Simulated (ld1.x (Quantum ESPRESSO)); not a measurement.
Pseudopotential generation for Cr: TM, LDA (PZ), scalar-relativistic.

Cr (Z = 24), norm-conserving Troullier–Martins (Kleinman–Bylander form), made with ld1.x (Quantum ESPRESSO) 7.5 (LDA (PZ), scalar-relativistic). Core [Ar], reference 3d5 4s1 4p0. Waves: 4p (bound, empty): rc 2.80 bohr; 3d (bound): rc 1.00 bohr; 4s (bound): rc 2.75 bohr. Local part: the s channel. Core correction: none.

All-electron outer shells of the reference configuration (LDA (PZ), scalar-relativistic, ld1.x):

```json
{"shell": "3s", "level (eV)": "-73.56", "outermost node (bohr)": "0.36", "outermost maximum (bohr)": "0.78"}
{"shell": "3p", "level (eV)": "-45.35", "outermost node (bohr)": "0.33", "outermost maximum (bohr)": "0.80"}
{"shell": "4s", "level (eV)": "-4.20", "outermost node (bohr)": "1.12", "outermost maximum (bohr)": "2.74"}
{"shell": "3d", "level (eV)": "-3.13", "outermost node (bohr)": "–", "outermost maximum (bohr)": "0.84"}
{"shell": "4p", "level (eV)": "-1.08", "outermost node (bohr)": "1.25", "outermost maximum (bohr)": "3.85"}
```

(1) Does the generator finish with these settings?

Answers

(1) No. ld1.x (Quantum ESPRESSO) 7.5 stopped with "run_pseudo: Errors in PS-KS equation": the pseudo-atom solver did not find the valence states with the expected number of nodes, which is the usual sign of a ghost state.

The calculation behind this lasted 0.29 s of wall time on one thread (processor not recorded).
